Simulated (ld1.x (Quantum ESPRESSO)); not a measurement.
The numbers below are computed, except where a source is named.
Pseudopotentials across the periodic table

Generated with ld1.x 7.5 (TM, RRKJ, ultrasoft, PAW), atompaw 4.2 or ONCVPSP 4.0.1. The cutoff is in Ry: for ld1.x and atompaw files where the sum of valence levels is converged to 10 mRy in a Bessel basis, for ONCV files where the hardest occupied wave has 1 mHa per electron of residual kinetic energy. The error is the largest all-electron minus pseudo excitation energy over each file’s own test configurations (ionisations up to +4, promotions, holes and added fractions of an electron), all of which were solved. The labels leave out finer settings (local radius, basis sizes, second energies), which also bear on the numbers. Spin-polarised tests are not counted. The rows are a selection from randomly drawn settings: files with unsolved tests, undetermined cutoffs or missed reference levels are left out.

| element | potential | cutoff (Ry) | largest error (meV) | bound ghosts |
| --- | --- | --- | --- | --- |
| Cu | ultrasoft, LDA (PZ), scalar-relativistic, rc 2.40/2.96/1.55 (spd), local smoothed, core correction no, reference 3d9 4s2 4p0 | 45 | -1183 | none |
| Zn | ultrasoft, PBEsol, fully relativistic, rc 1.80/2.45/0.75 (spd), local smoothed, core correction yes, reference 3d10 4s1.75 4p0.25 | 260 | -186 | none |
| Ga | ultrasoft, PBE, scalar-relativistic, rc 2.20/2.65/2.60 (spd), local smoothed, core correction yes, reference 4s2 4p1 | 6 | -194 | none |
| Pd | TM, LDA (PZ), scalar-relativistic, rc 2.45/3.00/1.08 (spd), local s, core correction yes, reference 4d8 5s0 5p0 | 90 | -401 | none |
| Hg | TM, PBE, scalar-relativistic, rc 1.85/1.50/1.60 (spd), local s, core correction no, reference 5p6 5d10 6s2 6p0 | 70 | -1436 | none |
| Po | TM, LDA (PZ), scalar-relativistic, rc 1.70/2.10/1.55/1.85 (spdf), local p, core correction no, reference 5d10 6s2 6p1 | 60 | -391 | none |

(1) Fill in the row for Sc: TM semilocal, PBEsol, scalar-relativistic, rc 3.00/2.75/2.20 (spd), local d, core correction no, reference 3d1 4s1.5 4p0.5.

Results:

(1) cutoff 40 Ry, largest error +470 meV, bound ghosts: none.

Cost: 7 timed runs behind this took 1.5 to 5.2 s of wall time each (median 2.2 s), on one thread (processor not recorded).
